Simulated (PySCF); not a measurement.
Positional isomers: thieno[3,2-b]thiophene methoxy+silyl. Gas-phase values, no solvent. One relaxed conformer stands for each flexible species; it need not be the lowest. Strings in code marks are SMILES.

The S1–T1 gap (TDA) from two functionals at the same geometries (PBE0-D3(BJ)/def2-SVP), both in PySCF: PBE-D3(BJ)/def2-TZVP and M06-2X/def2-TZVP. Excitations are Tamm–Dancoff values on a coarser integration grid. The basis has no diffuse functions, so Rydberg states are missing or too high.

```
species                                          PBE-D3(BJ)/def2-TZVP (eV)
-----------------------------------------------  -------------------------
`COc1c(sc2c1scc2)[SiH3]` (C–O–C–C torsion 177°)                       1.09
`COc1cc2scc([SiH3])c2s1` (C–O–C–S torsion 0°)                         0.94
`[SiH3]c1c2c(sc1)c(OC)cs2` (C–O–C–C torsion 0°)                       0.86
`c1c2scc(c2sc1[SiH3])OC` (C–O–C–C torsion 0°)                         0.95
```

Q: What does M06-2X/def2-TZVP give for each?

A: 
- `COc1c(sc2c1scc2)[SiH3]` (C–O–C–C torsion 177°): 1.46
- `COc1cc2scc([SiH3])c2s1` (C–O–C–S torsion 0°): 1.49
- `[SiH3]c1c2c(sc1)c(OC)cs2` (C–O–C–C torsion 0°): 1.39
- `c1c2scc(c2sc1[SiH3])OC` (C–O–C–C torsion 0°): 1.38
Over these rows, drawn at random from the members with no instability flagged (it was tested for open shells, ions and some series alone), PBE minus M06-2X: mean -0.47 eV, from -0.55 eV to -0.38 eV.
